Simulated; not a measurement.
`C[SiH](N)CS` → `CN(C)[SiH2]S`  (isomerisation)

Computed with an electronic-structure code on PBE0-D4/def2-TZVP structures; ΔE is electronic, products minus reactants. CBS: MP2 limit from def2 TZ/QZ plus the TZ coupled-cluster correction, frozen cores. Functionals use def2-TZVPP. One conformer a species, not always the lowest.

| level | ΔE (kJ/mol) |
| --- | --- |
| PBE | 30.2 |
| CCSD/CBS(def2) | 34.2 |

Task: What does CCSD(T)/CBS give? (Estimate.)

Result: The calculation gave: +35.0 kJ/mol. The listed levels differ from it by -4.8, -0.8 kJ/mol.

Largest T1 diagnostic among the species: 0.011.

In def2-TZVPP, CCSD(T) changes the Hartree–Fock value by +11.7 kJ/mol (the triples alone add +0.7 kJ/mol) and MP2 changes it by +14.8 kJ/mol.

CCSD(T)/CBS has its own doubt, a few kJ/mol and more with outer-core shells, so smaller differences from it don't rank the levels.

Wall-clock times of runs on species here: CCSD(T)/def2-TZVPP single point (2 runs), 3.2 to 14 min each. They ran on 4 threads of Arm Neoverse V2 or Intel Xeon 6975P-C. Shared hosts; development build.
